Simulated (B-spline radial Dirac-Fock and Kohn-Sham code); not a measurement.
**Run log: Po**

ΔSCF core binding energies without Breit or QED terms, calculated with a radial atomic solver. Keys: rel is the Hamiltonian (dirac, or spin-free x2c and nr, where L3 and M5 stand for the whole 2p and 3d shells), method is hf or an exchange,correlation pair (spin-unpolarised, also for the hole states), nuc the nuclear model, radius_factor scales its radius, rmax is the box in bohr, h the logarithmic mesh step, order the B-spline order, points the quadrature points per cell, c_factor scales the speed of light, and damp, ndamp, maxit and tol steer the iteration. The run stops when the commutator error falls below 10·tol·max(1, Z/10), or the numerical noise floor, and the energy has settled to about 1e-8 Ha; the virial ratio is −V/T.

Input (task.json):

```json
{"items": [{"Z": 84, "q": 0, "cfg": [[1, 0, 2], [2, 0, 2], [2, 1, 6], [3, 0, 2], [3, 1, 6], [3, 2, 10], [4, 0, 2], [4, 1, 6], [4, 2, 10], [4, 3, 14], [5, 0, 2], [5, 1, 6], [5, 2, 10], [6, 0, 2], [6, 1, 4]], "A": 209, "rrms": 5.5628, "do": "settings", "holes": ["K", "L3", "M5"],
  "settings": [{"rel": "dirac", "method": "hf", "nuc": "fermi", "radius_factor": 1.0, "rmax": 80.0, "h": 0.3, "order": 8, "points": 10, "c_factor": 1.0, "maxit": 60, "damp": 0.5, "ndamp": 3, "tol": 1e-08}]}]}
```

Command: `python xray2_run.py task.json out`

Ground-state iterations:

```
iter   energy (Ha)        error
   1   -22229.64797882  2.34e+00
   2   -22230.42067880  2.05e-01
   3   -22230.88181559  3.84e-02
   4   -22230.88530635  1.70e-02
   5   -22230.88574585  1.39e-03
   6   -22230.88577622  7.97e-04
   7   -22230.88578435  2.25e-04
   8   -22230.88578523  1.84e-05
   9   -22230.88578524  2.55e-06
  10   -22230.88578524  5.06e-07
```

The ground state converged in 10 iterations, with total energy -22230.88579 Ha, virial ratio 1.85259 and highest orbital energy -8.22 eV. ΔSCF binding energies: K (1s) 93638.5 eV, L3 (2p3/2) 13859.8 eV, M5 (3d5/2) 2691.9 eV.
